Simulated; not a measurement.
Worked example: a bond strength in CH2NOSn (SMILES O=C=[N][SnH2])

CH2NOSn has 6 atoms, charge 0, and is taken as a doublet. As SMILES, `O=C=[N][SnH2]`. Geometry: optimised at PBE0/def2-SVP.

```xyz
6

O     1.6970   -2.1138    1.2060
C     1.0782   -1.2369    0.7351
N     0.4807   -0.3060    0.2632
Sn   -1.1165    0.5600   -0.6665
H    -0.4221    1.3049   -2.0634
H    -1.6752    1.7278    0.4794
```

Wanted: the dissociation energy of the H5–Sn4 bond into doublet H and singlet CHNOSn (shapes relaxed at PBE0/def2-SVP, no zero-point term). 1 Eh = 2625.50 kJ/mol = 27.2114 eV. Totals in Eh; open shells run unrestricted unless said.

| level | program | CH2NOSn | doublet H | singlet CHNOSn |
| --- | --- | --- | --- | --- |
| UBLYP/def2-SVP (core potential) | unnamed code | -383.343231 | -0.496404 | -382.789657 |
| UPBE/def2-SVP (core potential) | unnamed code | -383.241765 | -0.498629 | -382.682593 |
| UPBE0-D4/def2-SVP (core potential) | unnamed code | -383.248308 | -0.500291 | -382.683388 |

Question: Work out the dissociation energy at each level.

Answer: 
1. UBLYP/def2-SVP (core potential): (-0.496404) + (-382.789657) − (-383.343231) = 0.057170 Eh = 150.1 kJ/mol = 1.56 eV.
2. UPBE/def2-SVP (core potential): (-0.498629) + (-382.682593) − (-383.241765) = 0.060543 Eh = 159.0 kJ/mol = 1.65 eV.
3. UPBE0-D4/def2-SVP (core potential): (-0.500291) + (-382.683388) − (-383.248308) = 0.064629 Eh = 169.7 kJ/mol = 1.76 eV.

The levels span 150 to 170 kJ/mol; no measured value is set beside them. A fragment with an even electron count was run as a singlet and may have a lower triplet. A bond enthalpy at 298 K also holds the loss of zero-point energy and thermal terms.

Run times: 9 timed runs behind this needed 0.08 to 4.2 s of wall time each (median 1.3 s), on one thread of Arm Neoverse V1. Launch command of the longest: `dft run job.yaml --threads 1 --pin off --max-ram 3480MiB --events-out events.jsonl --progress --plain --runs-dir runs`. The hosts were shared, so the times are rough. The program was a development build.
